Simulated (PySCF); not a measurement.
Someone meant to run PySCF with PBE/6-31G on C$_{2}$F$_{3}$O$_{2}$, charge -1, singlet, geometry from GFN2-xTB (a state made from the parent by changing its charge) (in this run its highest filled SCF level lies above zero, so its values depend strongly on the basis, on diffuse functions most of all).

Here is a job for PySCF.
```python
from pyscf import gto, scf, dft

mol = gto.M(
    atom='''
O     1.461010   -1.261028    0.188222
C     1.116655   -0.104843    0.011340
O     1.705312    0.948735   -0.156924
C    -0.527272    0.059316   -0.004950
F    -1.123087   -0.415848    1.120731
F    -0.967245    1.336656   -0.122994
F    -1.117098   -0.612862   -1.029817
''',
    basis='6-31g',
    charge=-1,
    spin=0,
    verbose=4,
)

mf = dft.RKS(mol)
mf.xc = 'pbe,lyp'
mf.kernel()
```

What the program printed (banner, timings and long lists left out):

```
PySCF version 2.14.0

[INPUT] verbose = 4
[INPUT] num. atoms = 7
[INPUT] num. electrons = 56
[INPUT] charge = -1
[INPUT] spin (= nelec alpha-beta = 2S) = 0
[INPUT] symmetry False subgroup None
[INPUT] Mole.unit = angstrom
[INPUT] Symbol           X                Y                Z      unit          X                Y                Z       unit  Magmom
[INPUT]  1 O      1.461010000000  -1.261028000000   0.188222000000 AA    2.760908765251  -2.382997555408   0.355688030618 Bohr   0.0
[INPUT]  2 C      1.116655000000  -0.104843000000   0.011340000000 AA    2.110172125626  -0.198124556078   0.021429494253 Bohr   0.0
[INPUT]  3 O      1.705312000000   0.948735000000  -0.156924000000 AA    3.222572636934   1.792849314789  -0.296543382371 Bohr   0.0
[INPUT]  4 C     -0.527272000000   0.059316000000  -0.004950000000 AA   -0.996399673152   0.112090994805  -0.009354144317 Bohr   0.0
[INPUT]  5 F     -1.123087000000  -0.415848000000   1.120731000000 AA   -2.122326844059  -0.785838829448   2.117874649310 Bohr   0.0
[INPUT]  6 F     -0.967245000000   1.336656000000  -0.122994000000 AA   -1.827828145355   2.525913762757  -0.232424974965 Bohr   0.0
[INPUT]  7 F     -1.117098000000  -0.612862000000  -1.029817000000 AA   -2.111009274299  -1.158141332153  -1.946072088421 Bohr   0.0

nuclear repulsion = 319.816845626134
number of shells = 35
number of NR pGTOs = 154
number of NR cGTOs = 63
basis = 6-31g
ecp = {}

******** <class 'pyscf.dft.rks.RKS'> ********
method = RKS
initial guess = minao
damping factor = 0
level_shift factor = 0
DIIS = <class 'pyscf.scf.diis.CDIIS'>
diis_start_cycle = 1
diis_space = 8
diis_damp = 0
SCF conv_tol = 1e-09
SCF conv_tol_grad = None
SCF max_cycles = 50
direct_scf = True
direct_scf_tol = 1e-13
XC library pyscf.dft.libxc version 7.1.2
    S. Lehtola, C. Steigemann, M. J. T. Oliveira, and M. A. L. Marques,  SoftwareX 7, 1–5 (2018)
XC functionals = pbe,lyp
    J. P. Perdew, K. Burke, and M. Ernzerhof,  Phys. Rev. Lett. 77, 3865 (1996)
    J. P. Perdew, K. Burke, and M. Ernzerhof,  Phys. Rev. Lett. 78, 1396 (1997)
    C. Lee, W. Yang, and R. G. Parr,  Phys. Rev. B 37, 785 (1988)
    B. Miehlich, A. Savin, H. Stoll, and H. Preuss,  Chem. Phys. Lett. 157, 200 (1989)
radial grids:
    Treutler-Ahlrichs [JCP 102, 346 (1995); DOI:10.1063/1.469408] (M4) radial grids

becke partition: Becke, JCP 88, 2547 (1988); DOI:10.1063/1.454033
pruning grids: <function nwchem_prune>
grids dens level: 3
symmetrized grids: False
atomic radii adjust function: <function treutler_atomic_radii_adjust>
small_rho_cutoff = 0
Set gradient conv threshold to 3.16228e-05
Initial guess from minao.
tot grids = 99192
init E= -526.72633923357
  HOMO = -0.297833073430832  LUMO = -0.0663116698845641  gap/eV = 6.30002
cycle= 1 E= -525.245304474029  delta_E= 1.48  |g|= 1.57  |ddm|= 3.14
  HOMO = 0.189624596245906  LUMO = 0.199366602702121  gap/eV = 0.26509
cycle= 2 E= -521.399576532475  delta_E= 3.85  |g|= 4.49  |ddm|= 5.96
  HOMO = 0.0364476496924868  LUMO = 0.221226763813891  gap/eV = 5.02810
cycle= 3 E= -525.633347700212  delta_E= -4.23  |g|= 0.685  |ddm|=  5.3
  HOMO = 0.0433083580869731  LUMO = 0.216068785643441  gap/eV = 4.70105
cycle= 4 E= -525.674256294753  delta_E= -0.0409  |g|= 0.466  |ddm|= 1.13
  HOMO = 0.0286841122130932  LUMO = 0.207444656561543  gap/eV = 4.86432
cycle= 5 E= -525.691681069319  delta_E= -0.0174  |g|= 0.346  |ddm|= 0.634
  HOMO = 0.011841442653306  LUMO = 0.208065079767813  gap/eV = 5.33952
cycle= 6 E= -525.716028685126  delta_E= -0.0243  |g|= 0.0535  |ddm|= 0.33
  HOMO = 0.0139938785687476  LUMO = 0.21129654955814  gap/eV = 5.36888
cycle= 7 E= -525.716616546706  delta_E= -0.000588  |g|= 0.0154  |ddm|= 0.0533
  HOMO = 0.0133478824933876  LUMO = 0.211558684853681  gap/eV = 5.39359
cycle= 8 E= -525.716659222439  delta_E= -4.27e-05  |g|= 0.00472  |ddm|= 0.0146
  HOMO = 0.0127273734941825  LUMO = 0.211010877421374  gap/eV = 5.39557
cycle= 9 E= -525.71666481811  delta_E= -5.6e-06  |g|= 0.000866  |ddm|= 0.00625
  HOMO = 0.0127404382930658  LUMO = 0.211017116860568  gap/eV = 5.39538
cycle= 10 E= -525.716664857272  delta_E= -3.92e-08  |g|= 0.00075  |ddm|= 0.00112
  HOMO = 0.0127768227324734  LUMO = 0.211049064354515  gap/eV = 5.39526
cycle= 11 E= -525.716664955965  delta_E= -9.87e-08  |g|= 2.17e-05  |ddm|= 0.000665
  HOMO = 0.0127729570944045  LUMO = 0.211047269901413  gap/eV = 5.39532
cycle= 12 E= -525.716664956116  delta_E= -1.51e-10  |g|= 3.78e-06  |ddm|= 4.72e-05
  HOMO = 0.0127735171033071  LUMO = 0.211047151652541  gap/eV = 5.39530
Extra cycle  E= -525.716664956097  delta_E= 1.98e-11  |g|= 9.53e-06  |ddm|= 1.26e-05
converged SCF energy = -525.716664956097
```

### Question
Find the mistake and give the fix.

### Answer
The correlation part of another functional was typed. The run ends without an error, but with the wrong result: -525.71666 Eh against -525.58706 Eh for the correct input (-81.3 kcal/mol). Signs: functional in use pbe,lyp in place of pbe. Mend: 'pbe'.
```diff
 mf = dft.RKS(mol)
-mf.xc = 'pbe,lyp'
+mf.xc = 'pbe'
 mf.kernel()
```
